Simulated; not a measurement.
Compare A (`O[SiH2][NH][ZnH]`) with its isomer B (`[NH2][Zn][O][SiH3]`).

Computed with an electronic-structure code on PBE0-D4/def2-TZVP structures; ΔE is electronic, products minus reactants. CCSD(T)/CBS is the MP2 limit (def2-TZVPP, def2-QZVPP) plus CCSD(T) − MP2 in def2-TZVPP, frozen cores. Functionals use def2-TZVPP. B3LYP here is the variant with VWN-RPA as its local correlation; programs differ in this. Scalar relativity is left out up to krypton. One conformer a species, not always the lowest.

Task: Which isomer does CCSD(T)/CBS put lower? Give the gap. (Estimate.)

Result: the program gave: A, by 6.8 kcal/mol.

Task: Give E(B) − E(A) in kcal/mol with ωB97M-V, B3LYP, r2SCAN-D4, CCSD/def2-TZVPP, HF/def2-TZVPP, CCSD(T)/def2-TZVPP, MP2/def2-TZVPP. (Estimate.)

Result: the program gave: ωB97M-V 9.7, B3LYP 6.1, r2SCAN-D4 8.9, CCSD/def2-TZVPP 7.2, HF/def2-TZVPP 6.6, CCSD(T)/def2-TZVPP 7.4, MP2/def2-TZVPP 6.9. None reverses the order clearly.

Largest T1 diagnostic: 0.015.

The D4 term adds +1.6 kcal/mol with B3LYP and +0.8 kcal/mol with PBE0; it sums over pairs of atoms, weighted by their polarisabilities, and B3LYP, whose exchange is more repulsive, gets the larger term. From PBE to PBE0 (25 % exact exchange), in def2-TZVPP and without D4, E(B) − E(A) moves by +1.1 kcal/mol.

Wall-clock times of runs on species here (9 atoms): PBE0-D4/def2-TZVPP single point (2 runs), 3.2 s each; B97M-V/def2-TZVPP single point, 9 s; wB97M-V/def2-TZVPP single point (2 runs), 12 to 13 s each; PBE0-D4/def2-TZVP vibrational analysis, 1.9 min. They ran on 4 threads of Arm Neoverse V1. The hosts were shared with other jobs. The program was a development build.
